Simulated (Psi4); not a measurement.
MgO, singlet, geometry from GFN2-xTB (such geometries of metal compounds can be far from the true shape).

Input for Psi4:
```
memory 2 GB

molecule {
0 1
  Mg   -0.00000000   -0.00000000   -0.65696814
  O     0.00000000    0.00000000    0.98545221
}

set basis cc-pvdz

energy('cam-b3lyp')
print_variables()
```

Question: What does this run give for the number of basis functions, total energy?

Answer: 
- number of basis functions = 32
- total energy = -275.1743 Eh
